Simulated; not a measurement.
A set of 12 reactions (group exchange), with CCSD(T)/CBS values in kJ/mol:

```csv
reaction,ΔE
`C[Si](F)([SiH3])[SiH3]` + `FC(S)S` → `FC([SiH3])S` + `C[Si](F)([SiH3])S`,-118.7
`OC[SiH](F)S` + CH₄ → `C[SiH](S)CO` + H–F,139.5
`[GeH3][SbH2]` + `[SiH3]CS` → `[SiH3][CH](S)[SbH2]` + GeH₄,65.7
`C=CCB(Cl)Cl` + `O[SiH](O)[SiH3]` → `C=C[SiH2][SiH](O)O` + `CB(Cl)Cl`,-34.6
`CO[SiH2]CN` + `S[S][GeH3]` → `CO[SiH2][S][GeH3]` + `NCS`,-73.3
`N[SiH2][S][GeH2][NH2]` + `N[SiH](O)O` → `[NH2][GeH2][Si](N)(O)O` + `N[SiH2]S`,68.6
`CN[Si](O)(F)Cl` + `[CH3][MgH]` → `C[CH2][MgH]` + `N[Si](O)(F)Cl`,-15.9
`CC([SiH3])BF` + `C[SiH](O)[GaH2]` → `C[C@@H]([SiH3])B[Si@@H](O)[GaH2]` + `CF`,235.6
`C[SiH](Cl)[NH][AlH2]` + `C=C(F)Br` → `C[SiH](Cl)Br` + `C=C(F)[NH][AlH2]`,-64.5
`[AlH2][N]1C[SiH2]1` + `BCCl` → `[AlH2][BH]CCl` + `C1N[SiH2]1`,139.8
`C#CC[SiH2]F` + `C=COCC` → `C=CO[SiH2]F` + `C#CCCC`,-126.6
`OBCCO` + `BC[SiH3]` → `BC[SiH2]BO` + `CCO`,25.3
```

Isolated molecules relaxed with PBE0-D4/def2-TZVP; ΔE leaves out vibrations. CBS: MP2 limit from def2 TZ/QZ plus the TZ coupled-cluster correction, frozen cores. This one scheme is used for every species. DFT in def2-TZVPP. Elements past krypton have def2 core potentials. For Br, Ga, Ge, Mg, Sb outer-core shells are correlated without core-valence functions, which leaves a few kJ/mol of doubt a bond. Scalar relativity is left out up to krypton. One conformer a species, not always the lowest. Close contacts that the SMILES don't draw, and that count in the energies: Cl···B 2.18 Å in `[AlH2][BH]CCl`.

(1) Give the mean, mean absolute and largest difference (level minus CCSD(T)/CBS, kJ/mol) for: PBE-D4, ωB97X-V, ωB97M-V, B2PLYP, r2SCAN, MP2/def2-TZVPP, SCS-MP2/def2-TZVPP, CCSD/def2-TZVPP, CCSD(T)/def2-TZVPP, HF/def2-QZVPP, MP2/def2-QZVPP, SCS-MP2/def2-QZVPP, HF/CBS(def2), CCSD/CBS(def2). (Estimate.)

The largest T1 diagnostic in the set is 0.014, for `C[C@@H]([SiH3])B[Si@@H](O)[GaH2]` (customary mark 0.02).

CCSD(T)/CBS is a level of theory with its own doubt, and the functionals carry their triple-zeta basis error, so these figures describe this set and don't rank the functionals.

## Answers

(1) The program gave:
```
             level  mean  mean absolute  largest
            PBE-D4  -2.6           11.1    -26.6
           ωB97X-V   2.4            3.5      7.4
           ωB97M-V   2.1            3.7      6.7
            B2PLYP   4.3            4.9     15.0
            r2SCAN   1.0            5.0     11.6
    MP2/def2-TZVPP   1.3            5.0     11.2
SCS-MP2/def2-TZVPP   3.5            5.7     14.5
   CCSD/def2-TZVPP   2.4            2.9      9.0
CCSD(T)/def2-TZVPP   1.0            1.3      4.2
     HF/def2-QZVPP  10.8           15.9     49.0
    MP2/def2-QZVPP   0.8            4.8     10.9
SCS-MP2/def2-QZVPP   3.0            5.6     15.0
      HF/CBS(def2)  10.8           16.0     49.1
    CCSD/CBS(def2)   1.4            2.7      8.1
```

Wall-clock times of runs on species here (2 to 19 atoms): PBE-D4/def2-TZVPP single point (48 runs), 0.2 to 10 s each on 2 to 4 threads, plus one NVIDIA H100 GPU for 6 of the runs; B97M-V/def2-TZVPP single point (33 runs), 0.45 to 20 s each on 2 to 4 threads, plus one NVIDIA H100 GPU for one of the runs; MP2/def2-QZVPP single point (39 runs), 4.1 to 55 s each on 2 to 4 threads, plus one NVIDIA H100 GPU for 6 of the runs; PBE0-D4/def2-TZVP vibrational analysis (31 runs), 1.2 s to 4.6 min each on 2 to 4 threads, plus one NVIDIA H100 GPU for one of the runs. They ran on various AMD EPYC, Arm Neoverse and Intel Xeon processors (where recorded). Some hosts and some GPUs were shared with other jobs. The program was a development build.
